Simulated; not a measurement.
Reactions of `N[Si](F)(Cl)Br`.

Gas-phase electronic energies from the program, PBE0-D4/def2-TZVP geometries. CCSD(T)/CBS adds triple-zeta CCSD(T) − MP2 to the extrapolated MP2 energy (def2 sets, frozen cores). This one scheme is used for every species, atoms too. Functionals use def2-TZVPP. Open shells (•) are unrestricted, without spin–orbit coupling. Spin–orbit coupling would lower the free atoms: a little for Cl, F, Si; clearly for Br. def2 core potentials past Kr. Bonds to Br, Sn are less sure, by a few kJ/mol each and by 10 to 20 or more in all where they break to atoms, as the def2 sets lack core-valence functions. Scalar relativity is left out up to krypton. Each species was taken in one conformer, which may not be the lowest.

| reaction | CCSD(T)/def2-SVP (kJ/mol) | ωB97X-V (kJ/mol) | CCSD(T)/CBS(def2) (kJ/mol) |
| --- | --- | --- | --- |
| `N[Si](F)(Cl)Br` + HBr → `F[Si](Cl)(Br)Br` + NH₃ | -4 | -11 | -16 |
| `N[Si](F)(Cl)Br` + H–F → `N[Si](F)(F)Cl` + HBr | -64 | -60 | -55 |
| `N[Si](F)(Cl)Br` + H₂ → `N[SiH](F)Br` + HCl | 63 | 77 | 79 |
| `N[Si](F)(Cl)Br` → Br• + `N[Si](F)Cl`• | 397 | 426 | 438 |
| `N[Si](F)(Cl)Br` + NH₃ → `N[Si](N)(F)Cl` + HBr | 7 | 14 | 16 |
| `N[Si](F)(Cl)Br` + H₂O → `N[Si](O)(F)Cl` + HBr | -29 | -24 | -20 |
| `N[Si](F)(Cl)Br` + `OBCF` → `O[Si](F)(Cl)Br` + `NBCF` | -38 | -45 | -48 |
| `N[Si](F)(Cl)Br` → Br• + Cl• + F• + 2 H• + N• + Si• | 2266 | 2532 | 2536 |
| `N[Si](F)(Cl)Br` + `[Cl][SnH2][Br]` → `N[Si](F)(Cl)Cl` + `[Br][SnH2][Br]` | -24 | -21 | -21 |
| `N[Si](F)(Cl)Br` + NH₃ → `N[Si](N)(Cl)Br` + H–F | 70 | 74 | 69 |

Largest T1 diagnostic: 0.013, for `N[Si](F)Cl`•.

Wall times of runs on species here (2 to 9 atoms): PBE0-D4/def2-TZVPP single point (20 runs), 0.05 to 8.5 s each; wB97X-V/def2-TZVPP single point (20 runs), 0.15 to 51 s each; PBE0-D4/def2-TZVP relaxation (20 runs), 0.15 s to 1.7 min each; PBE0-D4/def2-TZVP vibrational analysis (19 runs), 0.15 s to 3 min each. They ran on 2 to 4 threads of various AMD EPYC, Arm Neoverse and Intel Xeon processors (where recorded). Some hosts were shared, and the program was a development build.
